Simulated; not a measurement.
Basis sets compared for [Ni(dmso-O)(H2O)5]2+ (C₂H₁₆NiO₆S²⁺). The state is a triplet with charge 2. Geometry PBE-D4/def2-SVP. The program on 4 threads of Arm Neoverse V1 on a shared host; times are rough, and most runs start from earlier orbitals.

```xyz
26

Ni    0.374    0.342    1.134
O     0.281    0.133   -0.862
S    -0.543   -1.048   -1.538
C     0.351   -1.349   -3.080
C    -2.048   -0.261   -2.167
H    -0.229   -2.083   -3.675
H     0.470   -0.394   -3.627
H     1.332   -1.782   -2.810
H    -1.778    0.602   -2.807
H    -2.622    0.054   -1.276
H    -2.626   -1.015   -2.737
O     0.743    0.739    3.152
H     0.719   -0.036    3.750
H     0.472    1.506    3.695
O    -1.711    0.451    1.263
H    -1.971    1.389    1.135
H    -2.227    0.143    2.036
O     2.432    0.119    0.967
H     3.037    0.549    1.606
H     2.835    0.231    0.082
O     0.171    2.338    0.548
H     0.223    2.278   -0.432
H     0.702    3.118    0.807
O     0.455   -1.646    1.740
H     1.344   -2.030    1.589
H    -0.185   -2.348    1.506
```

```json
{"level": "PBE-D4/def2-SVP", "functions": "241", "energy (Eh)": "-2441.5131", "HOMO (eV)": "-12.82", "LUMO (eV)": "-10.92", "wall time": "10 s"}
{"level": "PBE0-D4/def2-SVP", "functions": "241", "energy (Eh)": "-2441.5859", "HOMO (eV)": "-14.70", "LUMO (eV)": "-8.61", "wall time": "25 s"}
```

Estimate the rows for PBE-D4/def2-TZVP, PBE0-D4/def2-TZVP.


```tsv
level	functions	energy (Eh)	HOMO (eV)	LUMO (eV)	wall time
PBE-D4/def2-TZVP	426	-2442.5206	-13.23	-11.41	18 s
PBE0-D4/def2-TZVP	426	-2442.5749	-14.80	-8.99	89 s
```
